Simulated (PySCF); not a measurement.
F3Hf (SMILES [F][Hf+]([F])[F]), charge +1, singlet, geometry from GFN2-xTB (such geometries of metal compounds can be far from the true shape) (the multiplicity is a formal guess) (core potentials on Hf).

The PySCF input:
```python
from pyscf import gto, scf, solvent

mol = gto.M(
    atom='''
Hf    0.028092    0.243893    0.076301
F     1.519951   -0.798632   -0.316784
F    -0.817354   -0.996902    1.177513
F    -0.927336   -0.155608   -1.471139
''',
    basis='def2-svp',
    ecp={'Hf': 'def2-svp'},
    charge=1,
    spin=0,
    verbose=4,
)

mf = scf.RHF(mol)
mf = mf.PCM()
mf.with_solvent.method = 'IEF-PCM'
mf.with_solvent.eps = 7.4257
mf.kernel()
```

Question: What does this run give for the nuclear repulsion energy, HOMO energy, number of basis functions, Mulliken (on the basis functions themselves) charges in atom order, total energy, HOMO-LUMO gap?

Answer: 
| Item | Value |
|---|---|
| nuclear repulsion energy | 138.3156 Eh |
| HOMO energy | -18.58 eV |
| number of basis functions | 74 |
| Mulliken (on the basis functions themselves) charges in atom order | Hf1 2.36, F2 -0.45, F3 -0.45, F4 -0.45 |
| total energy | -345.611415 Ha |
| HOMO-LUMO gap | 17.57 eV |

Question: Roughly what does it cost on one core?

Answer: about 10 core-seconds (a rough figure).
